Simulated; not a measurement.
Neutral protactinium, 91 electrons, occupied as [Rn] 5f2 6d1 7s1 7p1 (not the ground configuration). All-electron calculation, scalar-relativistic Kohn-Sham, PBEsol, spin-unpolarised, spherical densities, finite nucleus; Fermi nuclear charge, rms radius 5.6995 fm. Program: a radial shooting solver on a logarithmic mesh with Libxc functionals.

Normalised radial functions P(r) = r R(r), r in bohr:

r,5d,7s,6d
0.001757,0.0001,0.0300,0.0000
0.002458,0.0003,0.0355,0.0001
0.003413,0.0006,0.0402,0.0002
0.004738,0.0015,0.0430,0.0004
0.00663,0.0035,0.0417,0.0009
0.009203,0.0082,0.0337,0.0021
0.01288,0.0190,0.0156,0.0050
0.01788,0.0416,-0.0119,0.0109
0.02502,0.0881,-0.0443,0.0230
0.03473,0.1695,-0.0643,0.0443
0.0486,0.2952,-0.0492,0.0772
0.06746,0.4274,0.0106,0.1115
0.0944,0.4658,0.0804,0.1208
0.131,0.2560,0.0735,0.0648
0.1834,-0.2361,-0.0430,-0.0645
0.2546,-0.6506,-0.1269,-0.1689
0.3534,-0.4741,-0.0162,-0.1106
0.4945,0.3629,0.1682,0.1170
0.6865,1.1117,0.0988,0.2737
0.9606,1.1344,-0.1905,0.1364
1.333,0.6373,-0.2642,-0.2190
1.866,0.1992,0.0519,-0.5309
2.59,0.0336,0.4404,-0.6053
3.625,0.0024,0.5734,-0.4812
5.032,0.0001,0.4236,-0.2911
7.041,0.0000,0.1830,-0.1222
9.775,0.0000,0.0439,-0.0330
13.68,0.0000,0.0048,-0.0048
18.99,0.0000,0.0002,-0.0003

5d: eigenvalue -94.433 eV, 2 radial nodes at r = 0.158, 0.435 bohr, <r> = 0.907 bohr, 90 % of the charge inside 1.32 bohr. 7s: eigenvalue -5.002 eV, 6 radial nodes at r = 0.0157, 0.0644, 0.165, 0.363, 0.775, 1.79 bohr, <r> = 4.05 bohr, 90 % of the charge inside 5.90 bohr. 6d: eigenvalue -3.419 eV, 3 radial nodes at r = 0.157, 0.422, 1.10 bohr, <r> = 3.19 bohr, 90 % of the charge inside 5.01 bohr.

Cost: the calculation behind this took 0.25 s (wall time) on one thread of Arm Neoverse N1. The host was shared, so the time is rough.
